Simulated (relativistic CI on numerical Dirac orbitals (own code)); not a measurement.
Electric-dipole lines of Cf⁹⁴⁺

These numbers are calculated, not measured: Dirac-Coulomb-Breit CI, KLI orbitals optimised for each configuration, model QED (radiative potential, 1s self-energy scaled to tabulated hydrogen-like ionisation energies), unscaled Slater integrals (own radial code, finite nucleus).

CI space (outside the closed core 1s2): 2s², 2s2p, 2p², 2p3s, 2p3p, 2s3s, 2s3p, 2s3d, 2s4s, 2s4p, 2s4d, 2s4f, 2s5s, 2s5p, 3s², 2s5d, 2s5f, 2s5g, 3s3p, 3p². Levels of other configurations are missing.

```
λ vac (nm)           Lower           Upper   A (s⁻¹)  E lower (Ry)  E upper (Ry)
   0.04187   2s2p ³P°1 [3]   2s4d ³D2 [42]  2.05e+15         24.62       2201.29
   0.05130   2s2p ³P°2 [5]   2s4d ³D3 [43]  1.74e+15        437.14       2213.62
   0.05227   2s2p ³P°2 [5]   2p3p ³D3 [35]  1.23e+15        437.14       2180.47
   0.05300   2s2p ³P°0 [2]   2s3d ³D1 [21]  3.69e+15         21.59       1741.02
   0.05308   2s2p ³P°1 [3]   2s3d ³D2 [22]  5.65e+15         24.62       1741.32
   0.05620   2s2p ³P°2 [5]   2p3p ³P1 [30]  2.38e+15        437.14       2058.54
   0.05620   2s2p ³P°2 [5]   2p3p ³D2 [29]  1.43e+15        437.14       2058.49
   0.05645     2s² ¹S0 [1]  2s3p ³P°1 [13]  1.86e+15          0.00       1614.17
   0.05655   2s2p ¹P°1 [6]   2p3p ³D2 [29]  1.42e+15        447.08       2058.49
   0.05656   2s2p ³P°1 [3]   2p3p ³D1 [17]  1.93e+15         24.62       1635.86
   0.06836   2s2p ³P°2 [5]   2s3d ³D3 [25]  5.30e+15        437.14       1770.15
   0.06878   2s2p ¹P°1 [6]   2s3d ¹D2 [26]  4.69e+15        447.08       1771.95
   0.13935   2s3d ³D3 [25]  2s5f ³F°4 [61]  3.75e+14       1770.15       2424.10
   0.15521  2s3p ³P°1 [13]   2s4d ³D2 [42]  3.96e+14       1614.17       2201.29
   0.19152  2s3p ³P°2 [19]   2s4d ³D3 [43]  5.63e+14       1737.81       2213.62
   0.19159  2s3p ¹P°1 [20]   2s4d ¹D2 [44]  5.13e+14       1738.60       2214.23
   0.19248   2s3d ³D1 [21]  2s4f ³F°2 [46]  1.00e+15       1741.02       2214.45
   0.19264   2s3d ³D2 [22]  2s4f ³F°3 [45]  1.11e+15       1741.32       2214.36
   0.20247   2s3d ³D3 [25]  2s4f ³F°4 [47]  1.12e+15       1770.15       2220.22
   0.20265   2s2p ³P°2 [5]     2p² ³P2 [9]  1.86e+14        437.14        886.81
   0.20321   2s3d ¹D2 [26]  2s4f ¹F°3 [48]  1.05e+15       1771.95       2220.38
   0.20383     2s² ¹S0 [1]   2s2p ¹P°1 [6]  2.43e+14          0.00        447.08
   0.20449   2s3s ³S1 [11]  2p3s ³P°2 [27]  1.79e+14       1604.87       2050.50
   0.20451   2s2p ³P°1 [3]     2p² ¹D2 [8]  1.79e+14         24.62        470.20
   0.20509  2s3p ³P°1 [13]   2p3p ³D2 [29]  1.80e+14       1614.17       2058.49
   0.20586  2s3p ³P°2 [19]   2p3p ³D3 [35]  1.79e+14       1737.81       2180.47
   0.20723   2s2p ¹P°1 [6]     2p² ³P2 [9]  1.75e+14        447.08        886.81
   0.41264  2s4p ¹P°1 [40]   2s5d ¹D2 [58]  1.04e+14       2200.17       2421.01
   0.41269  2s4p ³P°2 [39]   2s5d ³D3 [57]  1.14e+14       2199.91       2420.72
   0.41427   2s4d ³D1 [41]  2s5f ³F°2 [60]  1.80e+14       2201.16       2421.13
   0.41460   2s4d ³D2 [42]  2s5f ³F°3 [59]  1.99e+14       2201.29       2421.09
   0.43294   2s4d ³D3 [43]  2s5f ³F°4 [61]  2.10e+14       2213.62       2424.10
   0.43401   2s4d ¹D2 [44]  2s5f ¹F°3 [63]  2.01e+14       2214.23       2424.19
   0.43436  2s4f ³F°3 [45]   2s5g ³G4 [62]  3.43e+14       2214.36       2424.16
   0.43447  2s4f ³F°2 [46]   2s5g ³G3 [64]  3.27e+14       2214.45       2424.20
   0.44297  2s4f ³F°4 [47]   2s5g ³G5 [65]  3.46e+14       2220.22       2425.94
   0.44325  2s4f ¹F°3 [48]   2s5g ¹G4 [66]  3.36e+14       2220.38       2425.97
   0.68546   2s3s ³S1 [11]  2s3p ³P°2 [19]  3.00e+13       1604.87       1737.81
   0.69451  2p3s ³P°1 [16]   2p3p ³D2 [23]  2.80e+13       1630.87       1762.08
   0.70116  2p3s ³P°2 [27]   2p3p ³D3 [35]  2.83e+13       2050.50       2180.47
   0.71668  2s3p ³P°1 [13]   2s3d ³D2 [22]  1.79e+13       1614.17       1741.32
    1.6601   2s4s ³S1 [31]  2s4p ³P°2 [39]  7.30e+12       2145.01       2199.91
    1.7299  2s4p ³P°1 [33]   2s4d ³D2 [42]  5.58e+12       2148.62       2201.29
    3.2994   2s5s ³S1 [49]  2s5p ³P°2 [53]  2.37e+12       2386.08       2413.70
    3.4319  2s5p ³P°1 [51]   2s5d ³D2 [56]  1.96e+12       2387.83       2414.39
```

Terms are leading LS components. Brackets give the number of a level in order of energy, since labels repeat. The list gives strong lines, with weight on those to low levels, without lines whose two gauges differ by over a factor of 2.5, among the lowest 66 of 76 levels, so that lines to higher ones, which can be the strongest, are missing. Levels whose partners in the same complex of configurations lie outside the list can be far off, and so can their lines. Rates are taken at the computed energies, electric ones in the length gauge.

At this charge energies of transitions that change n are usually good to better than 1 %, and those within a shell (Δn = 0) to a few per cent.

LS names give the leading component of a level, which can be under half, so a name can repeat, a term be missing and a line seem to break the LS rules.

Run time: the run behind this took 1.5 s (wall time) on one thread (processor not recorded).
